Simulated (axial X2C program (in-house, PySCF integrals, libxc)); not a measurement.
## Which molecule has these constants?

All values come from calculations with an axial X2C code built on PySCF integrals, spin-free (one-electron X2C) or two-component (2c: spin–orbit coupling with atomic mean-field Coulomb and Gaunt terms, which also bring small scalar terms), in Dyall basis sets with cores contracted in-house; open shells are unrestricted.

A two-component PBE0 calculation in a Dyall 3-zeta basis gave Re = 2.518 Å, ωe = 359.1 cm⁻¹, De = 2.05 eV, dipole magnitude 9.90 D, Ω = 1/2.

Problem. Which molecule is it?
A. RaP
B. BaP
C. MgP

Solution. B. The others have MgP 2.534 Å and 309.7 cm⁻¹ (Ω = 3/2); RaP 2.817 Å and 265.3 cm⁻¹ (Ω = 3/2).

Each entry is the lowest single determinant of a limited PBE0 search at one distance. De goes to single-determinant-based atoms at the same level (for ions the charge split of lowest energy) and is withheld (n/a) where an atom does not fit its ground term or J level. Main or longest-lived isotopes. One determinant is a doubtful description, or other states lie close, for BaP, MgP, RaP; these need not be ground states, and all values refer to the states named. With several unpaired electrons the Ω given is that of one determinant, not necessarily of the lowest component. The functionals have no current term, which raises determinants with orbital currents.

Run times: 3 timed runs behind this (inputs of 2 atoms) took 2.4 to 15 s of wall time each, on one thread of Arm Neoverse V2 or Intel Xeon Platinum 8581C (Emerald Rapids). The hosts were shared, so the times are rough.
